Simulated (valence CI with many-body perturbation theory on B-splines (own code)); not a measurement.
Questions on Fr⁷²⁺

Method: valence CI with perturbative core correlation (CI+MBPT): five valence electrons over a frozen Dirac-Fock core [Ne], a basis of 11 s, 11 p, 10 d, 8 f, 5 g, 2 h functions for each j, with the one-electron correlation potential Σ1, the two-electron term Σ2, the three-electron term Σ3, Breit, model QED; selected CI, second order for the rest, scaled by the run's own slope (own B-spline code, finite nucleus).

No measured spectrum was set against this ion. As an estimate, large intervals hold to a few tenths of a per cent, small ones and those within an open d or f shell to about a per cent. Among the levels kept, up to 3300 cm⁻¹ of a level comes from second order outside the variational space, and about a tenth of that is noise between levels of different J, which matters for small intervals.

Levels are named by their leading jj configuration (3d3/2^4 stands for four electrons in 3d with j = 3/2), which in mixed levels can hold well under half, so a name can repeat and another be missing.

Rates and lifetimes use the calculated energies. Strong lines usually hold to 10 to 20 %, long lifetimes can be off by a factor of two.

Task: What is the ground level?

Result: (3s^2 3p1/2^2 3p3/2) J=3/2, composition 49 % 3s2 3p3 2P° + 27 % 3s2 3p3 2D° + 24 % 3s2 3p3 4S°, g = 1.325.

Task: Among levels below 2434.9 eV, which E1 lines absorb most strongly from the ground level?

Result: to (3s^2 3p1/2 3p3/2 3d3/2) J=3/2 at 1.112 nm, f = 0.473; to (3s^2 3p1/2 3p3/2 3d3/2) J=5/2 at 1.130 nm, f = 0.347; to (3s^2 3p1/2 3p3/2 3d3/2) J=1/2 at 1.115 nm, f = 0.160.

Task: What is the ionisation energy?

Result: 8954.9 eV; NIST lists 8950 ± 70 eV (theoretical).

Task: Name the longest-lived excited levels whose lifetime is computed, and their main decay.

Result: (3s^2 3p1/2 3p3/2 3d5/2) J=9/2 at 1231.9 eV lives 8.60 ns, mostly by E2 to (3s^2 3p1/2^2 3d5/2) J=5/2; (3s^2 3p1/2 3p3/2^2) J=1/2 at 798.2 eV lives 410 ps, mostly by M1 to (3s^2 3p1/2^2 3p3/2) J=3/2; (3s^2 3p1/2 3p3/2^2) J=5/2 at 779.0 eV lives 396 ps, mostly by E1 to (3s^2 3p1/2^2 3d3/2) J=3/2.

Task: How well does LS coupling describe the low levels?

Result: Among the lowest 20 levels the leading LS term, summed over configurations, holds 54 % on average. For single configurations the figures are 52 % in LS and 93 % in jj coupling. Terms mix most in the J = 3/2 level at 1050.3 eV, where the leading one holds 28 %.

Task: Where does the other parity begin?

Result: At (3s^2 3p1/2^2 3d3/2) J=3/2, 283.2 eV.

Cost: the run behind this needed 2.7 min of wall time on one thread of Arm Neoverse V1. The host was shared, so the time is rough.
